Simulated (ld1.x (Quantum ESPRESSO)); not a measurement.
## Wu–Cohen TM dataset for Cr (Z = 24), scalar-relativistic all-electron reference.

ld1.x (Quantum ESPRESSO) 7.5 was run on this input:

```
&input
   title='Cr', zed=24., rel=1, dft='WC', iswitch=3,
   config='[Ar] 3d4 4s2 4p0 4f-2',
   nld=4, rlderiv=4.10, eminld=-2.0, emaxld=5.0, deld=0.02
 /
 &inputp
   pseudotype=2, tm=.true., lloc=-2, rcloc=2.55,
   nlcc=.false.,
   file_pseudopw='Cr.UPF', file_wfcaegen='ae.wfc', file_wfcncgen='nc.wfc', file_beta='beta', file_chi='chi'
 /
4
4S  1  0   2.00   0.00  1.90  1.90  0.0
4P  2  1   0.00   0.00  3.50  3.50  0.0
3D  3  2   4.00   0.00  1.90  1.90  0.0
4F  4  3  -2.00  -0.05  3.80  3.80  0.0
 &test
   configts(1)='3d4 4s2 4p0'
 /
```

Command:

```bash
ld1.x < Cr.in > Cr.out
```

Output (shortened: banner, matrices, multipoles, cross overlaps and the repeated all-electron block are left out):

```
Program LD1 v.7.5
     --------------------------- All-electron run ----------------------------

     Cr
     scalar relativistic calculation

     atomic number is 24.00
     dft =WC   lsd =0 sic =0 latt =0  beta=0.20 tr2=1.0E-14
     Exchange-correlation= WC
                           (   1   4  11   4   0   0   0)
     mesh =1183 r(mesh) =  99.18097 a.u. xmin = -7.00 dx = 0.01250
     1 Ry =  13.60569312 eV, c = 137.03599908

     n l     nl                  e(Ry)          e(Ha)          e(eV)
     1 0     1S 1( 2.00)      -432.3807      -216.1903     -5882.8387
     2 0     2S 1( 2.00)       -49.3328       -24.6664      -671.2063
     2 1     2P 1( 6.00)       -41.5357       -20.7678      -565.1213
     3 0     3S 1( 2.00)        -5.7162        -2.8581       -77.7727
     3 1     3P 1( 6.00)        -3.6157        -1.8079       -49.1945
     3 2     3D 1( 4.00)        -0.4428        -0.2214        -6.0240
     4 0     4S 1( 2.00)        -0.3631        -0.1816        -4.9402
     4 1     4P 1( 0.00)        -0.1012        -0.0506        -1.3773

     final scf error:  1.4E-15 reached in  24 iterations

     Etot =   -2100.293776 Ry,   -1050.146888 Ha,  -28575.952585 eV

     Ekin =    2121.564700 Ry,    1060.782350 Ha,   28865.358249 eV
     Encl =   -5006.993211 Ry,   -2503.496605 Ha,  -68123.613095 eV
     Eh   =     881.244322 Ry,     440.622161 Ha,   11989.939816 eV
     Exc  =     -96.109588 Ry,     -48.054794 Ha,   -1307.637556 eV

     normalization and overlap integrals

     s(1S/1S) =  1.000000  <r> =   0.0636  <r2> =    0.0054  r(max) =   0.0417
     s(2S/2S) =  1.000000  <r> =   0.2933  <r2> =    0.1017  r(max) =   0.2428
     s(2P/2P) =  1.000000  <r> =   0.2600  <r2> =    0.0832  r(max) =   0.1988
     s(3S/3S) =  1.000000  <r> =   0.8975  <r2> =    0.9302  r(max) =   0.7764
     s(3P/3P) =  1.000000  <r> =   0.9569  <r2> =    1.0807  r(max) =   0.7961
     s(3D/3D) =  1.000000  <r> =   1.3234  <r2> =    2.3745  r(max) =   0.8162
     s(4S/4S) =  1.000000  <r> =   3.1876  <r2> =   11.7716  r(max) =   2.6103
     s(4P/4P) =  1.000000  <r> =   4.5600  <r2> =   24.9139  r(max) =   3.4797

     ------------------------ End of All-electron run ------------------------

     --------------------- Generating NC pseudopotential ---------------------

      Generating local potential from pseudized AE potential:
      Matching radius rcloc =   2.5500
      Enforcing V''(0)=0 (lloc=-2)

      Local pseudo, rcloc= 2.578 Estimated cut-off energy=     4.72 Ry

      Wfc   4S  rcut= 1.910  Using Troullier-Martins method

      Wfc   4P  rcut= 3.480  Using Troullier-Martins method

      Wfc   3D  rcut= 1.910  Using Troullier-Martins method

      Wfc   4F  rcut= 3.846  Using Troullier-Martins method

     ------------------- End of pseudopotential generation -------------------

     Computing logarithmic derivative in   4.11943
     Computing logarithmic derivative in   4.11943
     Computing the partial wave expansion
     R is outside the sphere for l=    0 j= 0.00
     R is outside the sphere for l=    1 j= 0.00
     R is outside the sphere for l=    2 j= 0.00
     R is outside the sphere for l=    3 j= 0.00

     ---------------------- Testing the pseudopotential ----------------------

     Cr
     scalar relativistic calculation

     atomic number is 24.00   valence charge is  6.00
     dft =WC   lsd =0 sic =0 latt =0  beta=0.20 tr2=1.0E-14
     mesh =1183 r(mesh) =  99.18097 xmin = -7.00 dx = 0.01250

     n l     nl             e AE (Ry)        e PS (Ry)    De AE-PS (Ry)
     3 2     3D   1( 4.00)       -0.44276       -0.44276        0.00000
     1 0     4S   1( 2.00)       -0.36310       -0.36310       -0.00000
     2 1     4P   1( 0.00)       -0.10123       -0.10123        0.00000

     eps = 7.1E-15  iter =  6

     Etot =   -2100.293776 Ry,   -1050.146888 Ha,  -28575.952585 eV
     Etotps =   -18.834698 Ry,      -9.417349 Ha,    -256.259126 eV

     Ekin =      31.754784 Ry,      15.877392 Ha,     432.045845 eV
     Encl =     -38.181704 Ry,     -19.090852 Ha,    -519.488552 eV
     Ehrt =      17.654174 Ry,       8.827087 Ha,     240.197279 eV
     Ecxc =      -4.388794 Ry,      -2.194397 Ha,     -59.712585 eV
     Epseu=     -25.673158 Ry,     -12.836579 Ha,    -349.301113 eV

     ---------------------- End of pseudopotential test ----------------------
```

Generation and configuration tests took about 1.2 s on one core of a shared server CPU.

Transferability test of the new file with ld1.x, input:

```
&input
   title='Cr', zed=24., rel=1, dft='WC', iswitch=2,
   config='[Ar] 3d4 4s2 4p0 4f-2'
 /
 &test
   file_pseudo='Cr.UPF', nconf=8,
   configts(1)='3d4 4s2 4p0',
   configts(2)='3d5 4s1 4p0',
   configts(3)='3d5 4s0 4p0',
   configts(4)='3d4 4s0 4p0',
   configts(5)='3d6 4s0 4p0',
   configts(6)='3d4 4s1 4p1',
   configts(7)='3d4 4s1 4p0',
   configts(8)='3d5 4s0.5 4p0'
 /
```

```bash
ld1.x < Cr.test.in > Cr.test.out
```

Pseudopotential blocks of its output, shortened (energy terms left out):

```
     ---------------------- Testing the pseudopotential ----------------------

     n l     nl             e AE (Ry)        e PS (Ry)    De AE-PS (Ry)
     3 2     3D   1( 4.00)       -0.44276       -0.44276        0.00000
     1 0     4S   1( 2.00)       -0.36310       -0.36310       -0.00000
     2 1     4P   1( 0.00)       -0.10123       -0.10123        0.00000

     eps = 2.2E-15  iter =  6

     Etot =   -2100.293776 Ry,   -1050.146888 Ha,  -28575.952585 eV
     Etotps =   -18.834698 Ry,      -9.417349 Ha,    -256.259123 eV

     ---------------------- End of pseudopotential test ----------------------

          ---------------------- Testing the pseudopotential ----------------------

     n l     nl             e AE (Ry)        e PS (Ry)    De AE-PS (Ry)
     3 2     3D   1( 5.00)       -0.21506       -0.20634       -0.00872  !
     1 0     4S   1( 1.00)       -0.29475       -0.29895        0.00420
     2 1     4P   1( 0.00)       -0.06821       -0.07166        0.00345

     eps = 5.7E-15  iter = 25

     Etot =   -2100.286841 Ry,   -1050.143421 Ha,  -28575.858232 eV
     Etotps =   -18.820546 Ry,      -9.410273 Ha,    -256.066573 eV
     dEtot_ae =       0.006935 Ry
     dEtot_ps =       0.014152 Ry,   Delta E=      -0.007217 Ry

     ---------------------- End of pseudopotential test ----------------------

          ---------------------- Testing the pseudopotential ----------------------

     n l     nl             e AE (Ry)        e PS (Ry)    De AE-PS (Ry)
     3 2     3D   1( 5.00)       -0.72249       -0.70642       -0.01607  !
     1 0     4S   1( 0.00)       -0.71911       -0.72175        0.00264
     2 1     4P   1( 0.00)       -0.42799       -0.43281        0.00481

     eps = 4.5E-15  iter = 10

     Etot =   -2099.784045 Ry,   -1049.892022 Ha,  -28569.017340 eV
     Etotps =   -18.312968 Ry,      -9.156484 Ha,    -249.160629 eV
     dEtot_ae =       0.509731 Ry
     dEtot_ps =       0.521730 Ry,   Delta E=      -0.011999 Ry

     ---------------------- End of pseudopotential test ----------------------

          ---------------------- Testing the pseudopotential ----------------------

     n l     nl             e AE (Ry)        e PS (Ry)    De AE-PS (Ry)
     3 2     3D   1( 4.00)       -1.67797       -1.67520       -0.00277
     1 0     4S   1( 0.00)       -1.35276       -1.34210       -0.01066  !
     2 1     4P   1( 0.00)       -0.97298       -0.96694       -0.00604  !

     eps = 5.5E-15  iter =  9

     Etot =   -2098.606897 Ry,   -1049.303449 Ha,  -28553.001429 eV
     Etotps =   -17.147743 Ry,      -8.573872 Ha,    -233.306936 eV
     dEtot_ae =       1.686879 Ry
     dEtot_ps =       1.686955 Ry,   Delta E=      -0.000076 Ry

     ---------------------- End of pseudopotential test ----------------------

          ---------------------- Testing the pseudopotential ----------------------

     n l     nl             e AE (Ry)        e PS (Ry)    De AE-PS (Ry)
     3 2     3D   1( 6.00)       -0.09356       -0.09136       -0.00220
     1 0     4S   1( 0.00)       -0.25617       -0.27019        0.01403  !
     2 1     4P   1( 0.00)       -0.05430       -0.06352        0.00922  !

     eps = 5.5E-15  iter = 26

     Etot =   -2100.160309 Ry,   -1050.080154 Ha,  -28574.136671 eV
     Etotps =   -18.678789 Ry,      -9.339395 Ha,    -254.137875 eV
     dEtot_ae =       0.133467 Ry
     dEtot_ps =       0.155909 Ry,   Delta E=      -0.022442 Ry

     ---------------------- End of pseudopotential test ----------------------

          ---------------------- Testing the pseudopotential ----------------------

     n l     nl             e AE (Ry)        e PS (Ry)    De AE-PS (Ry)
     3 2     3D   1( 4.00)       -0.54786       -0.54935        0.00149
     1 0     4S   1( 1.00)       -0.42908       -0.42888       -0.00019
     2 1     4P   1( 1.00)       -0.15408       -0.15408        0.00001

     eps = 2.2E-15  iter = 18

     Etot =   -2100.024952 Ry,   -1050.012476 Ha,  -28572.295046 eV
     Etotps =   -18.565938 Ry,      -9.282969 Ha,    -252.602451 eV
     dEtot_ae =       0.268824 Ry
     dEtot_ps =       0.268760 Ry,   Delta E=       0.000064 Ry

     ---------------------- End of pseudopotential test ----------------------

          ---------------------- Testing the pseudopotential ----------------------

     n l     nl             e AE (Ry)        e PS (Ry)    De AE-PS (Ry)
     3 2     3D   1( 4.00)       -1.01803       -1.01729       -0.00074
     1 0     4S   1( 1.00)       -0.83809       -0.83986        0.00178
     2 1     4P   1( 0.00)       -0.51221       -0.51439        0.00218

     eps = 8.3E-15  iter = 22

     Etot =   -2099.697346 Ry,   -1049.848673 Ha,  -28567.837746 eV
     Etotps =   -18.237510 Ry,      -9.118755 Ha,    -248.133968 eV
     dEtot_ae =       0.596430 Ry
     dEtot_ps =       0.597188 Ry,   Delta E=      -0.000758 Ry

     ---------------------- End of pseudopotential test ----------------------

          ---------------------- Testing the pseudopotential ----------------------

     n l     nl             e AE (Ry)        e PS (Ry)    De AE-PS (Ry)
     3 2     3D   1( 5.00)       -0.45642       -0.44511       -0.01131  !
     1 0     4S   1( 0.50)       -0.50103       -0.50631        0.00528  !
     2 1     4P   1( 0.00)       -0.23960       -0.24512        0.00552  !

     eps = 1.0E-14  iter = 32

     Etot =   -2100.088442 Ry,   -1050.044221 Ha,  -28573.158868 eV
     Etotps =   -18.619731 Ry,      -9.309865 Ha,    -253.334342 eV
     dEtot_ae =       0.205334 Ry
     dEtot_ps =       0.214967 Ry,   Delta E=      -0.009633 Ry

     ---------------------- End of pseudopotential test ----------------------
```
